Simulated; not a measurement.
`O[SiH2]/C=[CH]\[GeH2][OH]` and `C=[CH][GeH2][OH]` differ in one atom or group.

PBE0-D4/def2-TZVP geometries, multiplicity 1. Each molecule was computed in one conformer, which needn't be the lowest.

Scalar relativity is left out up to krypton.

| property | `O[SiH2]/C=[CH]\[GeH2][OH]` |
| --- | --- |
| size of the dipole moment (B3LYP/def2-TZVPP) / D | 2.11 |
| HOMO energy (PBE/def2-TZVPP) / eV | -6.37 |
| HOMO–LUMO gap (ωB97M-V/def2-TZVPP) / eV | 11.21 |
| HOMO–LUMO gap (PBE/def2-TZVPP) / eV | 4.55 |
| HOMO energy (ωB97M-V/def2-TZVPP) / eV | -10.02 |
| LUMO energy (PBE/def2-TZVPP) / eV | -1.82 |

(1) What does the change do to each property? (An estimate is asked.)

Answers

(1) The program gave:
```csv
property,`C=[CH][GeH2][OH]`,shift
size of the dipole moment (B3LYP/def2-TZVPP) / D,1.69,-0.42
HOMO energy (PBE/def2-TZVPP) / eV,-6.72,-0.35
HOMO–LUMO gap (ωB97M-V/def2-TZVPP) / eV,11.92,0.71
HOMO–LUMO gap (PBE/def2-TZVPP) / eV,5.32,0.77
HOMO energy (ωB97M-V/def2-TZVPP) / eV,-10.24,-0.22
LUMO energy (PBE/def2-TZVPP) / eV,-1.41,0.41
```

With PBE0 the HOMO falls by 0.21 eV and the LUMO rises by 0.45 eV, so the gap widens by about 0.66 eV. PBE moves the HOMO by -0.35 eV and ωB97M-V by -0.22 eV. Dipoles are sizes alone; their direction can turn.

B3LYP here is the variant with VWN-RPA as its local correlation; programs differ in this.

Positive LUMOs are unbound, so they and the gaps depend on the basis.

Wall-clock times of runs on species here (10 to 14 atoms): PBE0-D4/def2-TZVPP single point (2 runs), 2.3 s each on 2 to 4 threads, plus one NVIDIA H100 GPU for one of the runs; PBE0-D4/def2-TZVP relaxation (2 runs), 21 to 34 s each on 2 to 4 threads, plus one NVIDIA H100 GPU for one of the runs. They ran on AMD EPYC 7R13 or Arm Neoverse V2. The hosts and some GPUs were shared, so the times are rough. The program was a development build.
